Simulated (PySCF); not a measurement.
Work out the structure from these simulated measurements.

Formula: C8H7PS.

- Rotational structure: rotational constants A, B, C: 2.596, 0.592, 0.501 GHz [PBE0-D3(BJ)/def2-SVP]
- UV, strongest line: among the 10 lowest singlet transitions: S7 at 5.79 eV (214 nm, f = 0.290) [TDDFT CAM-B3LYP/def2-SVPD]
- UV, first state: lowest singlet excitation: 4.06 eV (305 nm, f = 0.263) [TDDFT CAM-B3LYP/def2-SVPD]
- Triplet: lowest triplet excitation (Tamm–Dancoff): 2.44 eV [TDA CAM-B3LYP/def2-SVPD]
- NMR, other nuclei: isotropic shieldings of nuclei other than C and H, by class: 41 (1 P), 136 (1 S) ppm [GIAO B97-2/pcSseg-1]
- Polarisability: 141.0 au [CAM-B3LYP/def2-SVPD]
- 1H NMR: chemical shifts (computed TMS as zero) by class: 6.98 (1 H), 4.23 (1 H), 1.92 (1 H), 1.21 (2 H), 0.89 (2 H) ppm [GIAO B97-2/pcSseg-1]
- Valence photoelectron: vertical ionisation energy: 7.98 eV [ΔSCF CAM-B3LYP/def2-SVPD]
- Dipole: 2.59 D [CAM-B3LYP/def2-SVPD]
- 13C NMR: chemical shifts (computed TMS as zero) by class: 166.8 (1 C), 156.8 (1 C), 135.5 (1 C), 97.6 (1 C), 78.5 (1 C), 16.8 (2 C), 13.8 (1 C) ppm [GIAO B97-2/pcSseg-1]

Electronic properties: PySCF, gas phase, density fitting. Levels stand in brackets. One conformer (not necessarily the lowest) at the PBE0-D3(BJ)/def2-SVP geometry, without solvent, vibrations or thermal averaging. Each NMR value is the plain mean over a class of atoms that symmetry, rotation or inversion makes alike.

Task: What is the compound? Reason from the data.

Result: Numbering: `[CH:1]#[C:2][c:3]1[p:4][cH:5][c:6]([CH:7]2[CH2:8][CH2:9]2)[s:10]1`. 8 carbons fall into 7 classes; from least to most shielded: substituted aromatic carbon [C6] (166.8 ppm), substituted aromatic carbon [C3] (156.8 ppm), aromatic CH carbon [C5] (135.5 ppm), terminal alkyne carbon [C1] (97.6 ppm), alkyne carbon [C2] (78.5 ppm), three-membered-ring carbon [C8/C9] (16.8 ppm, 2 C), benzylic-type carbon [C7] (13.8 ppm). Hydrogen classes from least to most shielded: 1 H on an aromatic CH carbon, C5 (6.98 ppm), 1 H on a terminal alkyne carbon, C1 (4.23 ppm), 1 H on a benzylic-type carbon, C7 (1.92 ppm), 2 H on 2 three-membered-ring carbons, C8/C9 (1.21 ppm), 2 H on 2 three-membered-ring carbons, C8/C9 (0.89 ppm). The other shieldings belong to: 41 ppm, phosphorus bonded to 2 C [P4]; 136 ppm, thiophene-type sulfur [S10]. S1 is mainly HOMO→LUMO (weight 0.94); the largest Löwdin shares of the orbital it empties are 0.21 on a substituted aromatic carbon, 0.17 on the phosphorus bonded to 2 C, 0.15 on the terminal alkyne carbon and 0.12 on a substituted aromatic carbon, of the orbital it fills 0.27 on the phosphorus bonded to 2 C, 0.18 on a substituted aromatic carbon, 0.17 on the thiophene-type sulfur and 0.10 on the terminal alkyne carbon. The optimised geometry has point group Cs and is an asymmetric top. Structure: `C#Cc1pcc(C2CC2)s1`. The assignments are read from this structure; whether some other isomer fits the data as well wasn't checked.

Conformer computed: `[CH:1]#[C:2][c:3]1[p:4][cH:5][c:6]([CH:7]2[CH2:8][CH2:9]2)[s:10]1`: C5–C6–C7–C8 35°.

Wall time of the runs with 17 atoms in the input: B97-2/pcSseg-1 NMR shielding, 34 s; PBE0-D3(BJ)/def2-SVP geometry optimisation, 2.1 min; TDDFT CAM-B3LYP/def2-SVPD, 5.2 min. They ran on one thread of Arm Neoverse V2. Each time covers all that its run computed. The hosts were shared with other jobs.
